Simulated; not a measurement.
Spin polarisation of the 5f10 shell in the californium ion Cf2+. Start: [Rn] 5f(up 5, down 5); electrons of 5f are moved from spin down to spin up, other shells keep equal spins. Method: non-relativistic Kohn-Sham, LDA (Slater exchange, Perdew-Wang correlation), spin-polarised, spherical densities, point nucleus; computed with a radial shooting solver on a logarithmic mesh with Libxc functionals.

moment (Bohr magnetons) = 0: E - E(0) (eV) 0.000; e(5f up) (eV) -25.070; e(5f down) (eV) -25.070; 6p down minus up (eV) 0.000; 6s down minus up (eV) 0.000
moment (Bohr magnetons) = 1: E - E(0) (eV) -0.141; e(5f up) (eV) -25.343; e(5f down) (eV) -24.781; 6p down minus up (eV) 0.282; 6s down minus up (eV) 0.358
moment (Bohr magnetons) = 2: E - E(0) (eV) -0.563; e(5f up) (eV) -25.602; e(5f down) (eV) -24.476; 6p down minus up (eV) 0.565; 6s down minus up (eV) 0.717
moment (Bohr magnetons) = 3: E - E(0) (eV) -1.267; e(5f up) (eV) -25.847; e(5f down) (eV) -24.157; 6p down minus up (eV) 0.848; 6s down minus up (eV) 1.077
moment (Bohr magnetons) = 4: E - E(0) (eV) -2.253; e(5f up) (eV) -26.076; e(5f down) (eV) -23.821; 6p down minus up (eV) 1.133; 6s down minus up (eV) 1.439

At moment 4 the spin-polarisation energy is -2.253 eV and the 5f exchange splitting 2.255 eV, that is 0.564 eV per Bohr magneton; E = -I m^2/4 would give I = 0.563 eV.

Time and hardware: 5 timed runs behind this took 0.23 to 0.24 s of wall time each (median 0.23 s), on one thread (processor not recorded).
